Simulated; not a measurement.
A set of 12 reactions (redistribution), with CCSD(T)/CBS values in kJ/mol:

| reaction | ΔE |
| --- | --- |
| `[CH3][Al]1[CH2][SiH2]1` + `FC[SiH]([SiH3])[SiH3]` → `[CH3][Al]1[CH2][SiH]1F` + `C[SiH]([SiH3])[SiH3]` | -245.7 |
| `B[SiH](F)[SiH2]N` + `N=CBO` → `BBC=N` + `N[SiH2][SiH](O)F` | 40.0 |
| `CCB(C)O` + `FB([SiH3])Br` → `CCB(C)[SiH3]` + `OB(F)Br` | 13.9 |
| `[CH3][GeH]([NH2])[CH]=O` + `[NH2][Hf]([F])([F])[F]` → `[CH3][GeH]([F])[CH]=O` + `[NH2][Hf]([NH2])([F])[F]` | 55.1 |
| `C[S][Al]([OH])[SiH3]` + `[OH][GeH2][GeH2][F]` → `C[S][Al]([F])[SiH3]` + `[OH][GeH2][GeH2][OH]` | -15.8 |
| `CO[Si](F)(Cl)Cl` + `[SH][Ge][SH]` → `CO[Si](S)(Cl)Cl` + `[F][Ge][SH]` | 77.8 |
| `[OH][GeH]([F])[SiH2]Cl` + `O[SiH](F)F` → `[OH][GeH]([F])[F]` + `O[SiH](F)[SiH2]Cl` | 109.4 |
| `CO[SiH](N)[SiH3]` + `F[SiH2]Cl` → `CO[Si](N)([SiH3])Cl` + `F[SiH3]` | -14.7 |
| `C=C[SiH](C)O` + `N[C](F)(F)[GeH3]` → `C=C[Si](C)(O)F` + `N[CH](F)[GeH3]` | -225.7 |
| `C1C[SiH2]1` + `F[Si](F)(S)S` → `S[SiH]1CC1` + `F[SiH](F)S` | 3.5 |
| `[O]=[Ta]([OH])([F])[Cl]` + `FCN[SiH2]F` → `[O]=[Ta]([OH])([F])[F]` + `FCN[SiH2]Cl` | 24.6 |
| `[OH][Al]([Cl])[Cl]` + `N[SiH2]C[SiH2]Cl` → `[OH][Al]([Cl])[SiH2]Cl` + `N[SiH2]CCl` | 235.9 |

Calculated with an electronic-structure code (gas phase, PBE0-D4/def2-TZVP geometries, no zero-point term in ΔE). CBS: MP2 limit from def2 TZ/QZ plus the TZ coupled-cluster correction, frozen cores. This one scheme is used for every species. DFT in def2-TZVPP. B3LYP here is the variant with VWN-RPA as its local correlation; programs differ in this. def2 core potentials past Kr. For Br, Ge, Hf, Ta outer-core shells are correlated without core-valence functions, which leaves a few kJ/mol of doubt a bond. Scalar relativity is left out up to krypton. One conformer a species, not always the lowest.

Problem. Give the mean, mean absolute and largest difference (level minus CCSD(T)/CBS, kJ/mol) for: PBE-D4, ωB97M-V, B2PLYP, PBE, r2SCAN, B3LYP, HF/def2-TZVPP, MP2/def2-TZVPP, SCS-MP2/def2-TZVPP, CCSD/def2-TZVPP, CCSD(T)/def2-TZVPP, SCS-MP2/def2-QZVPP, MP2/CBS(def2), CCSD/CBS(def2). (Estimate.)

Solution. The calculation gave: 
| level | mean | mean absolute | largest |
| --- | --- | --- | --- |
| PBE-D4 | -1.5 | 9.1 | -24.9 |
| ωB97M-V | 0.4 | 3.8 | 7.8 |
| B2PLYP | -0.1 | 2.1 | -3.5 |
| PBE | -1.1 | 9.3 | -27.4 |
| r2SCAN | 0.2 | 4.1 | 12.1 |
| B3LYP | -0.3 | 5.0 | -13.7 |
| HF/def2-TZVPP | 1.0 | 5.0 | 10.3 |
| MP2/def2-TZVPP | 0.2 | 3.5 | 13.3 |
| SCS-MP2/def2-TZVPP | 0.0 | 2.0 | 5.9 |
| CCSD/def2-TZVPP | 0.8 | 1.9 | 5.0 |
| CCSD(T)/def2-TZVPP | 1.0 | 2.1 | 5.1 |
| SCS-MP2/def2-QZVPP | -0.7 | 2.8 | 7.0 |
| MP2/CBS(def2) | -0.8 | 4.6 | 13.9 |
| CCSD/CBS(def2) | -0.2 | 1.1 | -2.3 |

The largest T1 diagnostic in the set is 0.020, for `[O]=[Ta]([OH])([F])[F]` (customary mark 0.02).

CCSD(T)/CBS is a level of theory with its own doubt, and the functionals carry their triple-zeta basis error, so these figures describe this set and don't rank the functionals.

Wall times of runs on species here (4 to 16 atoms): PBE-D4/def2-TZVPP single point (48 runs), 0.65 to 6.5 s each on 2 to 4 threads, plus one NVIDIA H100 GPU for 5 of the runs; B97M-V/def2-TZVPP single point (28 runs), 2 to 16 s each on 2 to 4 threads; wB97M-V/def2-TZVPP single point (48 runs), 2.4 to 25 s each on 2 to 4 threads, plus one NVIDIA H100 GPU for 5 of the runs; MP2/def2-QZVPP single point (44 runs), 3 to 72 s each on 2 to 4 threads, plus one NVIDIA H100 GPU for 6 of the runs; PBE0-D4/def2-TZVP relaxation (48 runs), 2.8 s to 5.6 min each on 2 to 4 threads, plus one NVIDIA H100 GPU for 5 of the runs; PBE0-D4/def2-TZVP vibrational analysis (28 runs), 7.5 s to 5.2 min each on 2 to 4 threads. They ran on various AMD EPYC, Arm Neoverse and Intel Xeon processors (where recorded). Some hosts and some GPUs were shared, and the program was a development build.
